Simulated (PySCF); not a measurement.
C4H6, SMILES C1=CCC1. Heavy atoms are numbered as in [CH:1]1=[CH:2][CH2:3][CH2:4]1. Hydrogens are named by the atom that carries them.

Coordinates come from a B3LYP-D3(BJ)/def2-SVP optimisation.

These are PBE/def2-TZVP (PySCF) values and carry that method's errors.

Atomic charges (e), one atom of each kind:

```tsv
atom	IAO	meta-Löwdin
C1 (CH)	-0.16	-0.13
C3 (CH2)	-0.27	-0.21
H on C1	0.14	0.11
H on C3	0.14	0.11
```

Task: Give the Mayer and Wiberg (Löwdin basis) orders of the bonds. (Estimate from the structure and the level; the computed values follow.)

Result: 
```csv
bond,Mayer,Wiberg
C1–C2,1.80,1.99
C2–C3,1.06,1.20
C1–C4,1.06,1.20
C3–C4,1.09,1.14
```
